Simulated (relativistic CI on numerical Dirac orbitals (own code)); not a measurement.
**Sensitivity of the levels of Bk L to α and to the nuclear radius**

Method of calculation: Dirac-Coulomb-Breit CI, KLI orbitals optimised for each configuration, derivatives by finite differences, unscaled Slater integrals, QED left out (own radial code, finite nucleus).

CI space (outside the closed core [Ar] 3d10): 4s²4p⁶4d¹⁰4f², 4s²4p⁶4d⁹4f³, 4s²4p⁵4d¹⁰4f³, 4s²4p⁶4d¹⁰4f5s, 4s²4p⁶4d¹⁰4f5p, 4s4p⁶4d¹⁰4f³, 4s²4p⁶4d¹⁰5s², 4s²4p⁶4d⁹4f²5s. Levels of other configurations are missing.

With x = (α/α₀)² − 1 an excitation energy changes as ω = ω₀ + qx; K = 2q/ω₀ is the relative enhancement. Terms are leading LS components, so labels can repeat. The field-shift factor is F = δν/δ⟨r²⟩ for the transition from the lowest level.

Lowest level 4s²4p⁶4d¹⁰4f² ³H4.

| Level | ω₀ (cm⁻¹) | q (cm⁻¹) | K | F (GHz/fm²) |
| --- | --- | --- | --- | --- |
| 4s²4p⁶4d¹⁰4f² ³F2 | 40698 | 5438 | 0.267 | 1.47 |
| 4s²4p⁶4d¹⁰4f² ³P0 | 150314 | 14420 | 0.192 | 5.36 |
| 4s²4p⁶4d¹⁰4f² ³H5 | 157985 | 153300 | 1.94 | 21 |
| 4s²4p⁶4d¹⁰4f² ¹G4 | 179010 | 153100 | 1.71 | 21.5 |
| 4s²4p⁶4d¹⁰4f² ³F3 | 181945 | 155100 | 1.7 | 21.7 |
| 4s²4p⁶4d¹⁰4f² ¹I6 | 229072 | 165300 | 1.44 | 24.3 |
| 4s²4p⁶4d¹⁰4f² ³P2 | 236523 | 153200 | 1.3 | 22.9 |
| 4s²4p⁶4d¹⁰4f² ³P1 | 266854 | 157200 | 1.18 | 23.9 |
| 4s²4p⁶4d¹⁰4f² ³H6 | 346837 | 291800 | 1.68 | 41.3 |
| 4s²4p⁶4d¹⁰4f² ³F4 | 347366 | 308400 | 1.78 | 43 |
| 4s²4p⁶4d¹⁰4f² ³P2 | 409624 | 306900 | 1.5 | 44.3 |
| 4s²4p⁶4d¹⁰4f² ¹S0 | 527237 | 298700 | 1.13 | 46.7 |
| 4s²4p⁶4d⁹4f³ ⁵H°4 | 2538689 | 26190 | 0.0206 | 139 |
| 4s²4p⁶4d⁹4f³ ⁵H°3 | 2543833 | 37490 | 0.0295 | 140 |
| 4s²4p⁶4d⁹4f³ ⁵G°2 | 2552847 | 36770 | 0.0288 | 138 |
| 4s²4p⁶4d⁹4f³ ⁵I°5 | 2563173 | 25020 | 0.0195 | 139 |
| 4s²4p⁶4d⁹4f³ ³L°7 | 2584611 | 19580 | 0.0151 | 139 |
| 4s²4p⁶4d⁹4f³ ³K°6 | 2584904 | 20960 | 0.0162 | 139 |
| 4s²4p⁶4d⁹4f³ ³D°2 | 2586732 | 31170 | 0.0241 | 140 |
| 4s²4p⁶4d⁹4f³ ⁵D°1 | 2601820 | 36690 | 0.0282 | 141 |
| 4s²4p⁶4d⁹4f³ ³G°4 | 2621316 | 30790 | 0.0235 | 141 |
| 4s²4p⁶4d⁹4f³ ³F°3 | 2636557 | 34290 | 0.026 | 141 |
| 4s²4p⁶4d⁹4f³ ⁵D°0 | 2649534 | 55820 | 0.0421 | 144 |

At this charge energies of transitions that change n are usually good to better than 1 %, and those within a shell (Δn = 0) to a few per cent.
